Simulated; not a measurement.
`BN(C)[SiH2]F` + `O[SiH2]S` → `BO[SiH2]S` + `CN[SiH2]F`  (ligand exchange at a B–N bond)

Calculated with an electronic-structure code (gas phase, PBE0-D4/def2-TZVP geometries, no zero-point term in ΔE). CBS: MP2 limit from def2 TZ/QZ plus the TZ coupled-cluster correction, frozen cores. DFT in def2-TZVPP. B3LYP here is the variant with VWN-RPA as its local correlation; programs differ in this. One conformer a species, not always the lowest.

```json
{"level": "PBE-D4", "ΔE (kcal/mol)": "1.7", "difference from CCSD(T)/CBS": "0.7"}
{"level": "r2SCAN-D4", "ΔE (kcal/mol)": "1.0", "difference from CCSD(T)/CBS": "0.0"}
{"level": "PBE0-D4", "ΔE (kcal/mol)": "1.1", "difference from CCSD(T)/CBS": "0.1"}
{"level": "B3LYP-D4", "ΔE (kcal/mol)": "-0.1", "difference from CCSD(T)/CBS": "-1.1"}
{"level": "ωB97X-V", "ΔE (kcal/mol)": "0.1", "difference from CCSD(T)/CBS": "-0.9"}
{"level": "ωB97M-V", "ΔE (kcal/mol)": "0.6", "difference from CCSD(T)/CBS": "-0.4"}
{"level": "B2PLYP", "ΔE (kcal/mol)": "-0.1", "difference from CCSD(T)/CBS": "-1.1"}
{"level": "PBE", "ΔE (kcal/mol)": "1.2", "difference from CCSD(T)/CBS": "0.2"}
{"level": "r2SCAN", "ΔE (kcal/mol)": "0.9", "difference from CCSD(T)/CBS": "-0.1"}
{"level": "PBE0", "ΔE (kcal/mol)": "0.8", "difference from CCSD(T)/CBS": "-0.2"}
{"level": "B3LYP", "ΔE (kcal/mol)": "-0.8", "difference from CCSD(T)/CBS": "-1.8"}
{"level": "HF/def2-TZVPP", "ΔE (kcal/mol)": "-3.5", "difference from CCSD(T)/CBS": "-4.5"}
{"level": "MP2/def2-TZVPP", "ΔE (kcal/mol)": "1.4", "difference from CCSD(T)/CBS": "0.4"}
{"level": "SCS-MP2/def2-TZVPP", "ΔE (kcal/mol)": "0.5", "difference from CCSD(T)/CBS": "-0.5"}
{"level": "CCSD/def2-TZVPP", "ΔE (kcal/mol)": "0.3", "difference from CCSD(T)/CBS": "-0.7"}
{"level": "CCSD(T)/def2-TZVPP", "ΔE (kcal/mol)": "1.0", "difference from CCSD(T)/CBS": "0.0"}
{"level": "HF/def2-QZVPP", "ΔE (kcal/mol)": "-3.7", "difference from CCSD(T)/CBS": "-4.7"}
{"level": "MP2/def2-QZVPP", "ΔE (kcal/mol)": "1.3", "difference from CCSD(T)/CBS": "0.3"}
{"level": "SCS-MP2/def2-QZVPP", "ΔE (kcal/mol)": "0.4", "difference from CCSD(T)/CBS": "-0.6"}
{"level": "HF/CBS(def2)", "ΔE (kcal/mol)": "-3.7", "difference from CCSD(T)/CBS": "-4.7"}
{"level": "MP2/CBS(def2)", "ΔE (kcal/mol)": "1.4", "difference from CCSD(T)/CBS": "0.4"}
{"level": "CCSD/CBS(def2)", "ΔE (kcal/mol)": "0.3", "difference from CCSD(T)/CBS": "-0.7"}
{"level": "CCSD(T)/CBS", "ΔE (kcal/mol)": "1.0", "difference from CCSD(T)/CBS": "0"}
```

Largest T1 diagnostic among the species: 0.013.

The D4 term adds +0.7 kcal/mol with B3LYP and +0.4 kcal/mol with PBE0; it sums over pairs of atoms, weighted by their polarisabilities, and B3LYP, whose exchange is more repulsive, gets the larger term. In def2-TZVPP, CCSD(T) changes the Hartree–Fock value by +4.5 kcal/mol (the triples alone add +0.7 kcal/mol) and MP2 changes it by +4.9 kcal/mol.

CCSD(T)/CBS has its own doubt, a few kJ/mol and more with outer-core shells, so smaller differences from it don't rank the levels.

Wall-clock times of runs on species here (7 to 12 atoms): PBE-D4/def2-TZVPP single point (4 runs), 2.6 to 3.9 s each on 2 to 4 threads; r2SCAN-D4/def2-TZVPP single point (4 runs), 5 to 7.5 s each on 2 to 4 threads; B97M-V/def2-TZVPP single point (3 runs), 9 to 12 s each on 2 threads; wB97M-V/def2-TZVPP single point (4 runs), 12 to 17 s each on 2 to 4 threads; PBE0-D4/def2-TZVP relaxation (4 runs), 34 to 58 s each on 2 to 4 threads; PBE0-D4/def2-TZVP vibrational analysis (3 runs), 1.9 to 3.2 min each on 2 threads. They ran on various AMD EPYC, Arm Neoverse and Intel Xeon processors. The hosts were shared, so the times are rough. The program was a development build.
